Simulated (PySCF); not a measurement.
Ranking problems on computed properties.

All species are isolated and taken at one optimised geometry, non-relativistic unless stated; the electronic structure was computed with PySCF and density fitting.

The conformers computed, where there is a choice (atom-mapped SMILES and torsion angles):
- `[CH3:1][CH2:2][C:3]1=[C:4]([O:5][CH3:6])[SiH2:7][CH:8]=[CH:9][O:10]1`: C1–C2–C3–C4 -84°, C3–C4–O5–C6 -161°
- `[CH3:1][CH2:2][Si@@H:3]1[CH2:4][CH2:5][Si@H:6]1[NH2:7]`: C1–C2–Si3–C4 168°, H–N7–Si6–C5 173°, H–N7–Si6–C5 -50°
- `[CH3:1][CH2:2][CH2:3][S:4](=[O:5])(=[O:6])[Cl:7]`: C1–C2–C3–S4 76°, C2–C3–S4–O5 176°
- `[CH2:1]=[C:2]=[C:3]=[CH:4][n:5]1[cH:6][cH:7][cH:8][cH:9]1`: C3–C4–N5–C6 180°
- `[CH2:1]=[C:2]1[CH2:3][C@@H:4]1[NH:5][CH3:6]`: C3–C4–N5–C6 92°
- `[CH2:1]=[C:2]([CH3:3])[C@@H:4]1[CH2:5][NH:6]1`: C1–C2–C4–C5 42°
- `[CH3:1]/[CH:2]=[C:3](/[Cl:4])[CH2:5][Cl:6]`: C2–C3–C5–Cl6 74°
- `[CH3:1][CH2:2][CH2:3][P@:4]1(=[NH:5])[CH2:6][C@@H:7]([F:8])[CH2:9]1`: C1–C2–C3–P4 -61°, C2–C3–P4–N5 -39°

The conformers of `[SiH3]C[C@@H]1CN[SiH2]C1` aren't listed.

Question: Rank by HOMO–LUMO gap, highest first (PBE0/pcSseg-1 at GFN2-xTB geometries).
A. `C=C1C[C@@H]1NC`
B. `CC[Si@@H]1CC[Si@H]1N`
C. `CCC1=C(OC)[SiH2]C=CO1`
D. `C=C=C=Cn1cccc1`
E. `CCCS(=O)(=O)Cl`

Answer: E (7.61 eV), B (6.80 eV), A (6.70 eV), C (5.88 eV), D (4.54 eV).

Q: By how much do the two ends of that ranking differ?

A: By 3.07 eV, between `CCCS(=O)(=O)Cl` and `C=C=C=Cn1cccc1`.

Question: Rank by dipole moment, highest first (PBE0/pcSseg-1 at GFN2-xTB geometries).
A. `CCC[P@]1(=N)C[C@@H](F)C1`
B. `C/C=C(/Cl)CCl`
C. `C=C(C)[C@@H]1CN1`
D. `CC[Si@@H]1CC[Si@H]1N`
E. `C=C=C=CN1C=CC=C1`

Answer: A (3.95 D), B (2.33 D), C (1.47 D), D (1.07 D), E (0.62 D).

Question: Rank by HOMO energy, lowest first (PBE0/pcSseg-1 at GFN2-xTB geometries).
A. `CCCS(=O)(=O)Cl`
B. `C=C=C=Cn1cccc1`
C. `C/C=C(/Cl)CCl`
D. `CC[Si@@H]1CC[Si@H]1N`
E. `CCC1=C(OC)[SiH2]C=CO1`
F. `[SiH3]C[C@@H]1CN[SiH2]C1`

Answer: A (-9.04 eV), C (-7.26 eV), D (-6.75 eV), F (-6.54 eV), B (-6.24 eV), E (-5.95 eV).

Question: Rank by smallest rotational constant, highest first (GFN2-xTB).
A. `C/C=C(/Cl)CCl`
B. `C1C[Si@H]([Si@@H]1N)CC`
C. `C=C=C=CN1C=CC=C1`
D. `C=C(C)[C@@H]1CN1`

Answer: D (2.241 GHz), A (1.108 GHz), B (0.882 GHz), C (0.728 GHz).

Timing: 9 timed runs behind this (PBE0/pcSseg-1 NMR shielding; inputs of 12 to 22 atoms) took 13 s to 1.8 min of wall time each (median 65 s), on one thread of various Arm Neoverse and Intel Xeon processors (where recorded). Some hosts were shared with other jobs.
